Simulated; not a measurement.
# Ligand exchange: CH2BrCl + AuH → CH3Cl + AuBr

Gas-phase species: CH2BrCl (bromochloromethane) `ClCBr`, singlet; AuH, singlet; CH3Cl (chloromethane) `CCl`, singlet; AuBr, singlet. The partners trade Br for H: C–Br and Au–H bonds give way to C–H and Au–Br.

Shapes, held fixed at every level: PBE0-D4/def2-TZVP. Programs: an electronic-structure code. The zero-point and thermal change to 298 K, harmonic and unscaled (PBE0-D4/def2-TZVP), is +11.0 kJ/mol.

Problem. Estimate ΔH(298 K) of this reaction.

Solution. The highest level, CCSD(T)/def2-TZVPP, gives ΔH(298 K) = -94.9 kJ/mol; the levels span -114.8 to -86.2. The column of differences is taken from that level and isn't an error. No measured value is set beside it here. For atoms past krypton def2 sets carry core potentials with scalar relativity. Relativity is left out for Br. Outer-core shells of Au, Br are correlated, in sets that cover them unevenly. Core time is wall time times threads, on shared x86 and Arm servers, and rough.

| level | kind | ΔH(298 K) (kJ/mol) | less CCSD(T)/def2-TZVPP | core time (sum over the molecules) |
| --- | --- | --- | --- | --- |
| r2SCAN-D4/def2-TZVPP | meta-GGA | -91.1 | +3.8 | 19 s |
| PBE0-D4/def2-TZVPP | global hybrid | -101.7 | -6.8 | 10 s |
| r2SCAN0-D4/def2-TZVPP | global hybrid | -104.5 | -9.6 | 18 s |
| wB97X-V/def2-TZVPP | range-separated hybrid | -114.8 | -19.9 | 25 s |
| B2PLYP/def2-TZVPP | double hybrid | -101.3 | -6.4 | 15 s |
| MP2/def2-SVP | perturbation theory | -86.2 | +8.7 | – |
| CCSD(T)/def2-TZVPP | coupled cluster or CI | -94.9 | 0.0 | – |

Cost: 25 timed runs behind this (inputs of 2 to 5 atoms) needed 0.6 to 16 s of wall time each (median 1.6 s), on 2 to 4 threads of AMD EPYC 7R13 or Arm Neoverse V2 (where recorded). For example: CCSD(T)/def2-SVP single point (3 runs), 0.6 to 1.1 s each; PBE0-D4/def2-TZVP vibrational analysis (4 runs), 6.5 to 16 s each. This isn't a like-for-like benchmark. Some hosts were shared, so the times are rough. The program was a development build.
